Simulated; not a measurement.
Ideal-gas functions of F2H2OSi2 (`F[Si]1(F)O[SiH2]1`) at 800 K and 1 bar, from a frequency run at PBE0-D4/def2-TZVP.

Molar mass 112.18 g/mol, point group Cs (symmetry number 1), electronic degeneracy 1, moments of inertia 84.926, 206.872, 247.252 u Å². Harmonic wavenumbers (cm⁻¹, unscaled): 155, 255, 279, 302, 467, 516, 626, 635, 761, 889, 958, 965, 1023, 2238, 2254.

Use S(trans) = R[1.5 ln M + 2.5 ln T − 1.1517]; rotational temperatures θ = 24.2544 K / I; S(rot) = R[ln(√π/σ · √(T³/θAθBθC)) + 1.5]; for each mode x = 1.438777 ν̃/T, S = R[x/(eˣ − 1) − ln(1 − e⁻ˣ)] and H = RT x/(eˣ − 1); 1 cm⁻¹ = 0.0119627 kJ/mol; R = 8.31446 J/(mol·K).

Task: By hand: the entropy, in J/(mol·K).

Result: Translation 188.2. Rotation: θ = 0.2856, 0.1172, 0.0981 K, giving 124.4. Vibration, mode by mode: 18.96, 14.87, 14.13, 13.49, 10.01, 9.23, 7.75, 7.65, 6.33, 5.25, 4.75, 4.70, 4.33, 0.76, 0.74, in all 122.9. Electronic 0.0. Sum 435.5 J/(mol·K).

Task: By hand: H − E and G − E in kJ/mol, counted from the electronic energy.

Result: Zero-point energy ½ × 12323 × 0.0119627 = 73.7; thermal vibration 50.6; translation, rotation and pV give 4 RT = 26.6. H − E = 150.9 kJ/mol, and G − E = 150.9 − 800 × 435.5/1000 = -197.5 kJ/mol.

Vibration gives 28 % of the entropy.

Wall times of runs on this molecule (7 atoms): PBE0-D4/def2-TZVP relaxation, 20 s; PBE0-D4/def2-TZVP vibrational analysis, 76 s. They ran on 4 threads (processor not recorded). The program was a development build.
